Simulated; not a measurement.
Reactions of `N[C](=O)[GeH2][Cl]`.

Isolated molecules relaxed with PBE0-D4/def2-TZVP; ΔE leaves out vibrations. CBS: MP2 limit from def2 TZ/QZ plus the TZ coupled-cluster correction, frozen cores. This one scheme is used for every species, atoms too. DFT in def2-TZVPP. No spin–orbit coupling; open shells (•) take unrestricted orbitals. Spin–orbit coupling would lower the free atoms: a little for C, Cl, O; clearly for Ge. For Br, Ge outer-core shells are correlated without core-valence functions, so the limit isn't a true one: a few kJ/mol of doubt a bond, and 10 to 20 or more in all where bonds break to atoms. Scalar relativity is left out up to krypton. Each species was taken in one conformer, which may not be the lowest.

| reaction | CCSD(T)/CBS(def2) (kcal/mol) |
| --- | --- |
| `N[C](=O)[GeH2][Cl]` + NH₃ → `[NH2][GeH2][Cl]` + `NC=O` | -6.0 |
| `N[C](=O)[GeH2][Cl]` → C• + Cl• + Ge• + 4 H• + N• + O• | ? |
| `N[C](=O)[GeH2][Cl]` + H₂ → `O=[CH][GeH2][Cl]` + NH₃ | ? |
| `N[C](=O)[GeH2][Cl]` → `[Cl][GeH]1[NH]C[O]1` | 5.9 |
| `N[C](=O)[GeH2][Cl]` + HCl → `[Cl][GeH2][Cl]` + `NC=O` | ? |
| `N[C](=O)[GeH2][Cl]` + HBr → `[Cl][GeH2][Br]` + `NC=O` | -21.0 |
| `N[C](=O)[GeH2][Cl]` + `N=CS` → `S/C=[N]/[GeH2][Cl]` + `NC=O` | -5.5 |
| `N[C](=O)[GeH2][Cl]` + CH₃NH₂ → `CNC(N)=O` + `[Cl][GeH3]` | -6.7 |
| `N[C](=O)[GeH2][Cl]` + CH₄ → `CC(N)=O` + `[Cl][GeH3]` | 3.9 |
| `N[C](=O)[GeH2][Cl]` + H₂O → `N[C](=O)[GeH2][OH]` + HCl | 13.2 |

Problem. Fill in the missing values. (Best estimate.)

Solution. Computed: `N[C](=O)[GeH2][Cl]` → C• + Cl• + Ge• + 4 H• + N• + O•: +758.7 kcal/mol; `N[C](=O)[GeH2][Cl]` + H₂ → `O=[CH][GeH2][Cl]` + NH₃: +7.3 kcal/mol; `N[C](=O)[GeH2][Cl]` + HCl → `[Cl][GeH2][Cl]` + `NC=O`: -19.0 kcal/mol.

Largest T1 diagnostic: 0.016, for `NC=O`.

Wall times of runs on species here (2 to 11 atoms): PBE0-D4/def2-TZVPP single point (20 runs), 0.05 to 4.5 s each; CCSD(T)/def2-TZVPP single point (20 runs), 0.1 s to 3.7 min each; PBE0-D4/def2-TZVP relaxation (20 runs), 0.15 to 53 s each; PBE0-D4/def2-TZVP vibrational analysis (17 runs), 0.15 s to 3.7 min each. They ran on 2 to 4 threads of various AMD EPYC, Arm Neoverse and Intel Xeon processors (where recorded). Some hosts were shared with other jobs. The program was a development build.
